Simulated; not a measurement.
Reaction (formal exchange of groups at the Sn–F bond): `C[O][SnH]([F])[O]C` + `CC(N)S` → `C[O][SnH]([NH2])[O]C` + `CC(F)S`

Gas-phase electronic energies from the program, PBE0-D4/def2-TZVP geometries. CBS: MP2 limit from def2 TZ/QZ plus the TZ coupled-cluster correction, frozen cores. def2 core potentials past Kr. For Sn outer-core shells are correlated without core-valence functions, which leaves a few kJ/mol of doubt a bond. One conformer a species, not always the lowest.

| species | CCSD(T)/CBS(def2) energy (Eh) |
| --- | --- |
| `C[O][SnH]([F])[O]C` | -544.51794 |
| `CC(N)S` | -532.79013 |
| `C[O][SnH]([NH2])[O]C` | -500.60853 |
| `CC(F)S` | -576.67585 |

Work out ΔE.

ΔE = (-500.60853) + (-576.67585) − (-544.51794) − (-532.79013) = 0.02369 Eh = +0.64 eV.

Largest T1 diagnostic among the species: 0.014.

Wall-clock times of runs on species here: PBE0-D4/def2-TZVP vibrational analysis (2 runs), 3.2 to 4.3 min each. They ran on 2 threads of Arm Neoverse V1 or Intel Xeon at 2.5 GHz. Shared hosts; development build.
